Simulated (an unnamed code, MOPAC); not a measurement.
adamantane-like cage (HSn)3(allylSn)O6, neutral singlet in the gas phase. In the def2 sets core potentials replace the inner electrons of Sn.

Cartesian coordinates (Å):
```xyz
21

Sn     0.6289     0.0330     0.1081
Sn     0.7305    -2.4818    -2.2279
Sn    -1.6684    -0.0468    -2.4435
Sn    -1.8146    -2.3791     0.0616
O      1.6986    -1.2359    -1.0115
O     -0.5137     1.0096    -1.2138
O     -0.6467    -1.1454     1.1005
O     -2.7619    -1.2073    -1.2450
O     -0.5523    -3.4527    -1.0489
O     -0.4171    -1.3040    -3.3565
H      1.7462    -3.5094    -3.1247
H     -2.5951     0.8941    -3.5147
H     -2.8573    -3.3222     1.0179
C      1.7723     1.3733     1.3672
C      0.9495     2.5622     1.7349
C      0.4183     2.7792     2.9435
H      2.6593     1.6289     0.7680
H      2.0814     0.7773     2.2382
H      0.7608     3.2830     0.9303
H      0.5676     2.0771     3.7707
H     -0.1863     3.6668     3.1456
```
Charge 0, spin multiplicity 1.

All levels are single points at this geometry (B3LYP-D3(BJ)/def2-SVP); Pople sets use spherical d functions. Orbital energies aren't observables, and empty levels follow the basis.

PBE-D3(BJ)/def2-SVP in the unnamed code gives HOMO (eV) = -6.22.

Question: Estimate the HOMO (eV) from each of these levels: B3LYP-D3(BJ)/def2-SVP in the unnamed code; CAM-B3LYP-D3(BJ)/def2-SVP in the unnamed code; AM1 in MOPAC; PM3 in MOPAC; PM6 in MOPAC; PM7 in MOPAC.

Answer: 
| level | HOMO (eV) |
|---|---|
| B3LYP-D3(BJ)/def2-SVP in the unnamed code | -7.08 |
| CAM-B3LYP-D3(BJ)/def2-SVP in the unnamed code | -8.55 |
| AM1 in MOPAC | -8.27 |
| PM3 in MOPAC | -9.77 |
| PM6 in MOPAC | -9.60 |
| PM7 in MOPAC | -9.07 |
